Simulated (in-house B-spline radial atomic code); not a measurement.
## RPA and G0W0 on BHandHLYP: Fl³⁺

Configuration [Rn] 5f14 6d10 7s1, highest spin, mean-field start BHandHLYP. Computed with an all-electron radial atomic-structure program (B-spline basis): all electrons, scalar-relativistic (spin-free one-electron X2C), finite nucleus, each spin shell either full or empty, empty states to l = 9 with an (l + 1/2)⁻⁴ tail; G0W0 by contour deformation at full frequency.

The configuration is carried over from the isoelectronic series.

Without the two-electron picture change, the correlation of inner shells comes somewhat too large for so heavy an element.

RPA overbinds a lone outer s electron by self-correlation, and G0W0 tends to as well.

Command:
```bash
python run_gw.py task.json out
```
Settings (radii: box in bohr, nucleus in fm):
```
Z                        114
electrons                111
configuration            [Rn] 5f14 6d10 7s1
hamiltonian              x2c
method                   bhandhlyp
lmax                     9
rms_radius               6.10357
spin_polarised           True
box_radius               14.14
intervals                67
```

Run time, properties included: 23 s on 1 thread of Arm Neoverse N1 (shared host).

Energies (hartree):

| term | value |
| --- | --- |
| mean-field total | -49358.00074 |
| Hartree-Fock functional on these orbitals | -49344.56971 |
| direct second order | -12.015 |
| second-order exchange | 2.8877 |
| SOSEX correction | 2.7545 |

Task: What is the RPA correlation energy, and what remains with SOSEX?

Result: RPA gives -10.722 hartree (-2.63 eV per electron); RPA + SOSEX gives -7.968, and the second-order doubles -9.1271 hartree (no singles). SOSEX takes back 26 % of the RPA value.

Quasi-particle levels (eV):

```tsv
level	occupied	mean field	Σx - vxc	Σc	QP weight	G0W0
7s up	yes	-43.35	-1.63	?	?	?
6d down	yes	-47.34	-2.83	-0.65	0.939	-50.82
6d up	yes	-47.93	-3.09	-0.31	0.898	-51.33
7s down	no	-37.12	4.09	-2.62	0.960	-35.65
```

G0W0 = mean field + (Σx - vxc) + Σc, with Σc (partial-wave tail included) taken at the quasi-particle energy. Only the outer levels were computed. Levels of low weight are left out.

Task: Where does G0W0 put 7s up?

Result: At -46.56 eV, with Σc = -1.58 eV and a quasi-particle weight of 0.953.
